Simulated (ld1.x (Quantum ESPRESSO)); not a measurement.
Logarithmic derivatives: At (Z = 85), TM

At (Z = 85), norm-conserving Troullier–Martins (Kleinman–Bylander form), made with ld1.x (Quantum ESPRESSO) 7.5 (PBE, fully relativistic). Core [Xe] 4f14 5d10, reference 6s1.75 6p5.25. Waves: 6s (bound): rc 1.70 bohr; 6p (bound): rc 2.35 bohr. Local part: all-electron potential smoothed inside 1.40 bohr (lloc = -1). Core correction: none.

Open shells are filled in proportion to 2j + 1 (rel_dist='average').

The phase is arctan(r·u′/u) with u = r·R(r), unwrapped; energies in Ry, scanned from -3 to 5 Ry. A pole is an energy at which the radial function vanishes at the test radius. The pseudo phase is shifted by a multiple of π to meet the all-electron one at the reference energy, and phase errors are pseudo minus all-electron; the curves can meet again beyond the range given. Levels narrower than the energy grid can be missing from the lists of poles.

```tsv
channel	radius (bohr)	reference energy (Ry)	poles, all-electron	poles, pseudo	unbroken range about the reference energy with phases within 0.05 rad	phase error 1 Ry above the reference energy (rad)
s	2.56	-1.43	-0.48	-0.49	below 1.8	-0.002
p1/2	2.56	-0.66	0.84	0.84	below 3.9	+0.001
p3/2	2.56	-0.44	1.63	1.57	below 3.6	-0.003
```

Note: ghost states, extra bound levels that the all-electron valence spectrum of the same l lacks: s at -186.9 eV, p3/2 at -68.6 eV, p1/2 at -45.6 eV, d at -41.3 eV. A true bound ghost makes a file unfit for plane-wave use.

Phases in the p3/2 channel:

| E (Ry) | all-electron | pseudo |
| --- | --- | --- |
| -3.00 | 1.287 | 1.287 |
| -2.52 | 1.243 | 1.243 |
| -2.04 | 1.174 | 1.174 |
| -1.56 | 1.049 | 1.048 |
| -1.08 | 0.756 | 0.755 |
| -0.60 | -0.086 | -0.086 |
| -0.12 | -0.993 | -0.993 |
| 0.36 | -1.317 | -1.319 |
| 0.84 | -1.456 | -1.459 |
| 1.32 | -1.534 | -1.539 |
| 1.80 | -1.588 | -1.596 |
| 2.28 | -1.632 | -1.644 |
| 2.76 | -1.672 | -1.691 |
| 3.24 | -1.714 | -1.745 |
| 3.72 | -1.763 | -1.821 |
| 4.20 | -1.829 | -1.951 |
| 4.68 | -1.931 | -2.266 |

Run time: the run behind this needed 2.8 s of wall time on one thread (processor not recorded).
